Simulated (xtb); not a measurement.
xtb input (GFN2-xTB) for CsF as a triplet (`--uhf 2`), an excited state; the ground state is the ionic closed-shell singlet:

```bash
xtb mol.xyz --gfn 2 --ohess tight --chrg 0 --uhf 2
```
mol.xyz:
```
2

Cs    -0.64676450    -0.55025877    -0.86964749
F      0.62475542     0.50181988     0.82924800
```

Output (on optimisation the triplet moves apart into a loosely bound pair of nearly neutral Cs and F atoms; the frequency, dipole and thermochemistry belong to that pair, not to ground-state CsF):

```
-----------------------------------------------------------
     |                   =====================                   |
     |                           x T B                           |
     |                   =====================                   |
     |                         S. Grimme                         |
     |          Mulliken Center for Theoretical Chemistry        |
     |                    University of Bonn                     |
      -----------------------------------------------------------

   xtb is free software: you can redistribute it and/or modify it under
   the terms of the GNU Lesser General Public License as published by
   the Free Software Foundation, either version 3 of the License, or
   (at your option) any later version.

   xtb is distributed in the hope that it will be useful,
   but WITHOUT ANY WARRANTY; without even the implied warranty of
   MERCHANTABILITY or FITNESS FOR A PARTICULAR PURPOSE.  See the
   GNU Lesser General Public License for more details.

   Cite this work as:
   * C. Bannwarth, E. Caldeweyher, S. Ehlert, A. Hansen, P. Pracht,
     J. Seibert, S. Spicher, S. Grimme, WIREs Comput. Mol. Sci., 2020, 11,
     e01493. DOI: 10.1002/wcms.1493

   for GFN2-xTB:
   * C. Bannwarth, S. Ehlert and S. Grimme., J. Chem. Theory Comput., 2019,
     15, 1652-1671. DOI: 10.1021/acs.jctc.8b01176
   for GFN1-xTB:
   * S. Grimme, C. Bannwarth, P. Shushkov, J. Chem. Theory Comput., 2017,
     13, 1989-2009. DOI: 10.1021/acs.jctc.7b00118
   for GFN0-xTB:
   * P. Pracht, E. Caldeweyher, S. Ehlert, S. Grimme, ChemRxiv, 2019, preprint.
     DOI: 10.26434/chemrxiv.8326202.v1
   for GFN-FF:
   * S. Spicher and S. Grimme, Angew. Chem. Int. Ed., 2020, 59, 15665-15673.
     DOI: 10.1002/anie.202004239

   for ALPB and GBSA implicit solvation:
   * S. Ehlert, M. Stahn, S. Spicher, S. Grimme, J. Chem. Theory Comput.,
     2021, 17, 4250-4261. DOI: 10.1021/acs.jctc.1c00471

   for ddCOSMO and CPCM-X implicit solvation:
   * M. Stahn, S. Ehlert, S. Grimme, J. Phys. Chem. A,
     2023, XX, XXXX-XXXX. DOI: 10.1021/acs.jpca.3c04382

   for DFT-D4:
   * E. Caldeweyher, C. Bannwarth and S. Grimme, J. Chem. Phys., 2017,
     147, 034112. DOI: 10.1063/1.4993215
   * E. Caldeweyher, S. Ehlert, A. Hansen, H. Neugebauer, S. Spicher,
     C. Bannwarth and S. Grimme, J. Chem. Phys., 2019, 150, 154122.
     DOI: 10.1063/1.5090222
   * E. Caldeweyher, J.-M. Mewes, S. Ehlert and S. Grimme, Phys. Chem. Chem. Phys.
     2020, 22, 8499-8512. DOI: 10.1039/D0CP00502A

   for sTDA-xTB:
   * S. Grimme and C. Bannwarth, J. Chem. Phys., 2016, 145, 054103.
     DOI: 10.1063/1.4959605

   in the mass-spec context:
   * V. Asgeirsson, C. Bauer and S. Grimme, Chem. Sci., 2017, 8, 4879.
[...]

Wiberg/Mayer (AO) data.
largest (>0.10) Wiberg bond orders for each atom

 ---------------------------------------------------------------------------
     #   Z sym  total        # sym  WBO       # sym  WBO       # sym  WBO
 ---------------------------------------------------------------------------
     1  55 Cs   0.022
     2   9 F    0.022
 ---------------------------------------------------------------------------

molecular dipole:
                 x           y           z       tot (Debye)
 q only:        0.057       0.047       0.076
   full:        0.107       0.088       0.143       0.506
molecular quadrupole (traceless):
                xx          xy          yy          xz          yz          zz
 q only:        0.003      -0.005      -0.000      -0.006      -0.008      -0.002
  q+dip:        0.066      -0.333       0.184      -0.532      -0.446      -0.250
   full:        0.118      -0.607       0.340      -0.975      -0.813      -0.458

           -------------------------------------------------
          |                Geometry Summary                 |
           -------------------------------------------------

      molecular mass/u    :      151.9038551
   center of mass at/Å    :       -1.0046177      -0.8463425      -1.3477630
  moments of inertia/u·Å² :       -0.1788349E-13   0.4050618E+03   0.4050618E+03
rotational constants/cm⁻¹ :       -0.9426364E+15   0.4161743E-01   0.4161743E-01

           -------------------------------------------------
          |               Frequency Printout                |
Molecule has the following symmetry elements: (Cinf) (sigma)
It seems to be the Cinfv point group
           -------------------------------------------------
 vibrational frequencies (cm⁻¹)
eigval :        0.00     0.00     0.00     0.00     0.00    48.18
 reduced masses (amu)
   1: 33.24   2: 33.24   3:118.66   4:118.66   5:118.66   6: 33.24
 IR intensities (km·mol⁻¹)
   1:  0.03   2:  0.03   3:  0.00   4:  0.00   5:  0.00   6:  1.42
 Raman intensities (Ä⁴*amu⁻¹)
   1:  0.00   2:  0.00   3:  0.00   4:  0.00   5:  0.00   6:  0.00
 output can be read by thermo (or use thermo option).
 writing <g98.out> molden fake output.
 recommended (thermochemical) frequency scaling factor: 1.0
           -------------------------------------------------
          |             Thermodynamic Functions             |
           -------------------------------------------------

cin symmetry found (for desy threshold:  0.10E+00) used in thermo

          ...................................................
          :                      SETUP                      :
          :.................................................:
          :  # frequencies                           1      :
          :  # imaginary freq.                       0      :
          :  linear?                              true      :
          :  only rotor calc.                    false      :
          :  symmetry                              cin      :
          :  rotational number                       1      :
          :  scaling factor                  1.0000000      :
          :  rotor cutoff                   50.0000000 cm⁻¹ :
          :  imag. cutoff                  -20.0000000 cm⁻¹ :
          :.................................................:

    mode    ω/cm⁻¹     T·S(HO)/kcal·mol⁻¹    T·S(FR)/kcal·mol⁻¹   T·S(vib)
   ------------------------------------------------------------------------
       1     48.18    -1.45816 ( 46.30%)    -1.06715 ( 53.70%)    -1.24819
   ------------------------------------------------------------------------

   temp. (K)  partition function   enthalpy   heat capacity  entropy
                                   cal/mol     cal/K/mol   cal/K/mol   J/K/mol
 298.15  VIB   4.82                  526.289      1.450      4.187
         ROT  0.498E+04              592.502      1.987     18.905
         INT  0.240E+05             1118.791      3.437     23.091
         TR   0.181E+28             1481.254      4.968     40.946
         TOT                        2600.0444     8.4050    64.0371   267.9311

       T/K    H(0)-H(T)+PV         H(T)/Eh          T*S/Eh         G(T)/Eh
   ------------------------------------------------------------------------
    298.15    0.414343E-02    0.425320E-02    0.304261E-01   -0.261729E-01
   ------------------------------------------------------------------------

         :::::::::::::::::::::::::::::::::::::::::::::::::::::
         ::                  THERMODYNAMIC                  ::
         :::::::::::::::::::::::::::::::::::::::::::::::::::::
         :: total free energy          -4.795754932583 Eh   ::
         ::.................................................::
         :: total energy               -4.769582055239 Eh   ::
         :: zero point energy           0.000109763008 Eh   ::
         :: G(RRHO) w/o ZPVE           -0.026282640351 Eh   ::
         :: G(RRHO) contrib.           -0.026172877343 Eh   ::
         :::::::::::::::::::::::::::::::::::::::::::::::::::::

optimized geometry written to: xtbopt.xyz

           -------------------------------------------------
          | TOTAL ENERGY               -4.769582055239 Eh   |
          | TOTAL ENTHALPY             -4.765328857663 Eh   |
          | TOTAL FREE ENERGY          -4.795754932583 Eh   |
          | GRADIENT NORM               0.000033359074 Eh/α |
          | HOMO-LUMO GAP               2.586768421479 eV   |
           -------------------------------------------------

------------------------------------------------------------------------
------------------------------------------------------------------------
 total:
Note: The following floating-point exceptions are signalling: IEEE_UNDERFLOW_FLAG IEEE_DENORMAL
normal termination of xtb
 SCF:
 ANC optimizer:
 analytical hessian:
```
